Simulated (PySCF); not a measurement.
Method: delta-SCF UKS SCAN, pcX-2 on the ionised atom, pcseg-1 elsewhere, spin-free X2C (PySCF). Geometries: PBE0-D3(BJ)/def2-SVP; isolated species, one conformer each. Values against the vacuum level.

Question: Rank by computed C 1s binding energy, lowest first.
A. C8 in `[CH3:1][B:2]([CH3:3])[CH:4]=[C:5]1[CH2:6][CH2:7][CH2:8]1`
B. C8 in `[CH3:1][c:2]1[cH:3][cH:4][cH:5][c:6]([CH3:7])[c:8]1[CH3:9]`
C. C1 in `[CH2:1]=[CH:2][PH:3][CH3:4]`
D. C3 in `[CH3:1][O:2]/[CH:3]=[N:4]\[SiH3:5]`
E. C1 in `[CH3:1][C:2](=[O:3])[NH:4][SiH3:5]`

Answer: B (289.83 eV), C (290.11 eV), A (290.48 eV), E (291.27 eV), D (293.56 eV).

From the lowest up, the atoms are bonded to: 2 C (aromatic in the SMILES) and C (289.83); C (double bond) and 2 H (290.11); 2 C and 2 H (290.48); C and 3 H (291.27); O, N (double bond) and H (293.56).

Timing: 5 timed runs behind this (inputs of 11 to 21 atoms) needed 16 s to 2.7 min of wall time each (median 48 s), on one thread of Arm Neoverse V1 or Arm Neoverse V2 (where recorded). Some hosts were shared, so the times are rough.
